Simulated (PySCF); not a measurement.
Isomers of C5H6Cl2. Method: PBE0-D3(BJ)/def2-SVP geometry optimisation, gas phase (PySCF 2.14.0). Energies are electronic, without zero-point or thermal terms, for one conformer each. No frequencies were run at this level. Point groups hold within 0.08 Å.

Question: Order them by energy at this level, lowest first, and give relative energies in kcal/mol.
A. `[CH2:1]=[CH:2][C:3](=[CH2:4])[CH:5]([Cl:6])[Cl:7]` with C1–C2–C3–C4 180°, C2–C3–C5–Cl6 63°
B. `[CH2:1]=[C:2]([Cl:3])/[C:4]([Cl:5])=[CH:6]/[CH3:7]` with C1–C2–C4–Cl5 0°

Answer: B (0.0), A (8.7).

```json
{"SMILES": "C=C(Cl)/C(Cl)=C/C", "E (Eh)": "-1113.55264", "E rel (kcal/mol)": "0.0", "dipole (D)": "0.79", "point group": "Cs", "A, B, C (MHz)": "2474, 1299, 856.3"}
{"SMILES": "C=CC(=C)C(Cl)Cl", "E (Eh)": "-1113.53875", "E rel (kcal/mol)": "8.7", "dipole (D)": "1.87", "point group": "Cs", "A, B, C (MHz)": "1848, 1469, 1355"}
```

Question: As an exercise, what shares would exp(−E/RT) give at 2000 K from these electronic energies alone (no entropy, no degeneracies)?

Answer: RT = 3.974 kcal/mol: C=C(Cl)/C(Cl)=C/C 90.0 %, C=CC(=C)C(Cl)Cl 10.0 %.

Run times: of two timed runs behind this (PBE0-D3(BJ)/def2-SVP geometry optimisation; inputs of 13 atoms), the shorter took 30 s of wall time and the longer 60 s, on one thread of AMD EPYC 9R14 (where recorded). Some hosts were shared, so the times are rough.
